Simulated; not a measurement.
C2H3BClGaO, SMILES `OC1=[C]([GaH2])B1Cl` at its PBE0-D4/def2-TZVP geometry, where that method's forces vanish. Total charge 0; spin multiplicity 1.

```xyz
9

O    -2.1426   -0.6917   -0.8096
C    -1.0339   -0.7853   -0.0971
C     0.1146   -0.0894    0.1254
Ga    1.2860    1.4177   -0.1660
B    -0.1042   -1.3805    0.8362
Cl    0.4675   -2.5737    1.9481
H    -2.1257    0.1231   -1.3293
H     2.3752    1.3196   -1.2839
H     1.1631    2.6601    0.7761
```

What forces (eV/Å) does ωB97M-V/def2-TZVPP give on these atoms? (Best estimate.)

The calculation gave: 
```
O1  -0.282  0.155 -0.266
C2   0.314 -0.060  0.224
C3  -0.059 -0.054  0.000
Ga4  0.109  0.129 -0.020
B5  -0.044  0.159 -0.129
Cl6  0.066 -0.139  0.129
H7  -0.009 -0.085  0.050
H8  -0.102  0.008  0.098
H9   0.006 -0.112 -0.086
```

Wall time of a run on this molecule: PBE0-D4/def2-TZVP vibrational analysis, 94 s. It ran on one NVIDIA H100 GPU, with 2 threads of AMD EPYC 7R13. Shared host and GPU; development build.
